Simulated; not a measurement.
```yaml
crystal:
  periodic: [false, false, false]
  atoms:
    - {symbol: B, position_ang: [0.256799, -3.807013, 0.907776]}
    - {symbol: C, position_ang: [0.266449, -0.375656, 0.878530]}
    - {symbol: O, position_ang: [3.128336, -1.844223, -0.101908]}
    - {symbol: C, position_ang: [-0.943560, 1.398791, -1.514823]}
    - {symbol: C, position_ang: [-1.883794, 4.138470, -1.225961]}
    - {symbol: F, position_ang: [-1.687996, 5.613895, 1.314489]}
    - {symbol: H, position_ang: [-0.693816, -5.097971, -1.176147]}
    - {symbol: H, position_ang: [0.716122, -5.050476, 3.185059]}
    - {symbol: H, position_ang: [0.646412, 0.837601, 2.901180]}
    - {symbol: H, position_ang: [4.518712, -1.730103, 1.493906]}
    - {symbol: H, position_ang: [-1.228822, 0.370101, -3.647520]}
    - {symbol: H, position_ang: [-2.925442, 5.425364, -2.939779]}
basis:
  gaussian: {orbitals: cc-pVTZ}
hamiltonian: {xc: {name: RPBE}, dispersion: d3bjatm}
output: {forces: true}
```

```sh
$ dft run in.yaml --threads 4 --pin off --events-out ev --progress --plain --max-ram 10444MiB
```

Output, abridged:

```
Functional definition: RPBE
1377 factors; their error is unknown
mean field evaluation 1: about -8563.6703 eV, gradient 1.1e2 eV
mean field evaluation 2: about -7573.5121 eV, gradient 3.3e2 eV
mean field evaluation 4: about -7941.0572 eV, gradient 2.7e2 eV
mean field evaluation 8: about -8596.3563 eV, gradient 5.0e1 eV
mean field evaluation 16: about -8602.3942 eV, gradient 2.7e-2 eV
mean field -8602.39424338 eV, -316.1321575320 hartree, gradient 2.8e-6 eV, S^2 0.000000; 10 other end points of the search recorded, 0 dependent functions left out
reference -8602.39431197 eV, -316.1321600526 hartree; 23, 23 occupied and 241, 241 virtual orbitals, 1377 factors
Total energy: -8602.84205906 eV, -316.1486144546 hartree
Atom 0 at     0.256799    -3.807013     0.907776 Å, force     0.042572    -0.758890     0.013057 eV/Å
Atom 1 at     0.266449    -0.375656     0.878530 Å, force     0.475111     0.702379     1.010381 eV/Å
Atom 2 at     3.128336    -1.844223    -0.101908 Å, force     1.085909     0.249800     2.313577 eV/Å
Atom 3 at    -0.943560     1.398791    -1.514823 Å, force    -0.304154    -0.269256    -1.155451 eV/Å
Atom 4 at    -1.883794     4.138470    -1.225961 Å, force    -0.417151     0.692904    -0.599103 eV/Å
Atom 5 at    -1.687996     5.613895     1.314489 Å, force    -0.096416    -0.562845    -0.974249 eV/Å
Atom 6 at    -0.693816    -5.097971    -1.176147 Å, force     0.483872     0.709723     1.062795 eV/Å
Atom 7 at     0.716122    -5.050476     3.185059 Å, force    -0.234625     0.662984    -1.140971 eV/Å
Atom 8 at     0.646412     0.837601     2.901180 Å, force    -0.299472    -1.045137    -1.823611 eV/Å
Atom 9 at     4.518712    -1.730103     1.493906 Å, force    -1.886577    -0.138943    -2.077419 eV/Å
Atom 10 at    -1.228822     0.370101    -3.647520 Å, force     0.265648     0.904613     1.900437 eV/Å
Atom 11 at    -2.925442     5.425364    -2.939779 Å, force     0.885282    -1.147331     1.470558 eV/Å
Dipole moment:    -0.031358    -1.220928    -0.277575 e Å
```

In this input the geometry is stretched to more than twice its size. The run converged. The result belongs to that input, not to the molecule as meant.
